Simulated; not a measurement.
Input file for the program: R-CCSD(T)/cc-pVDZ on CH7BO (SMILES B.CO), a point of a bond scan (R = 1.208 Å).

Input:
```yaml
crystal:
  periodic: [false, false, false]
  atoms:
    - {symbol: B, position_ang: [-1.28611988, -0.28226330, -0.59952061]}
    - {symbol: H, position_ang: [-1.70875670, -0.75201130, 0.43019519]}
    - {symbol: H, position_ang: [-1.57222308, 0.87008854, -0.78464485]}
    - {symbol: H, position_ang: [-1.36847053, -1.00157758, -1.55995354]}
    - {symbol: C, position_ang: [0.79499323, 0.50931262, 0.81305449]}
    - {symbol: O, position_ang: [0.36802072, -0.21634537, -0.36034185]}
    - {symbol: H, position_ang: [0.34598128, 0.07549343, 1.70621179]}
    - {symbol: H, position_ang: [0.43840375, 1.52556409, 0.67830031]}
    - {symbol: H, position_ang: [1.88229508, 0.49119923, 0.86493252]}
    - {symbol: H, position_ang: [0.69924440, -1.12255278, -0.33303041]}
basis:
  gaussian:
    orbitals: cc-pVDZ
    pivot_positions_ang: [[-1.28611988, -0.28226330, -0.59952061], [-1.70875670, -0.75201130, 0.43019519], [-1.57222308, 0.87008854, -0.78464485], [-1.36847053, -1.00157758, -1.55995354], [0.79499323, 0.50931262, 0.81305449], [0.36802072, -0.21634537, -0.36034185], [0.34598128, 0.07549343, 1.70621179], [0.43840375, 1.52556409, 0.67830031], [1.88229508, 0.49119923, 0.86493252], [0.69924440, -1.12255278, -0.33303041]]
magnetization: {spin_polarized: false}
correlation: {method: ccsd_t, electrons: outside_noble_gas}
scf: {lower_state_search: off}
output: {orbitals: {seedname: ./end}}
```

The head of its log:

```
WARN dft: RAYON_NUM_THREADS=1 ignored (pool sized by the plan → 1); use --threads N
Functional definition: HF
these checks for a lower state are left out or cut short: stability, starts, cluster_reference, orbital_swaps, neighbouring_geometries, increment
integrals: 0.06 GiB planned
812 factors; integrals over basis functions are off by at most 3.8e-4 eV
mean field: 0.13 GiB planned
mean field evaluation 1: about -3847.6509 eV, gradient 2.3e1 eV
mean field evaluation 2: about -3847.6506 eV, gradient 2.3e1 eV
mean field evaluation 4: about -3849.2229 eV, gradient 3.2e0 eV
mean field evaluation 8: about -3849.2458 eV, gradient 2.9e-2 eV
mean field -3849.24583464 eV, -141.4571753104 hartree, gradient 6.4e-6 eV, S^2 0.000000; 0 other end points of the search recorded, 0 dependent functions left out
3 core orbitals not correlated
reference -3849.24583464 eV, -141.4571753104 hartree; 10, 10 occupied and 64, 64 virtual orbitals, 812 factors
```

### Question
Give the final energy of this run.

### Answer
-141.9633 hartree (reference determinant -141.4572, T1 diagnostic 0.009).
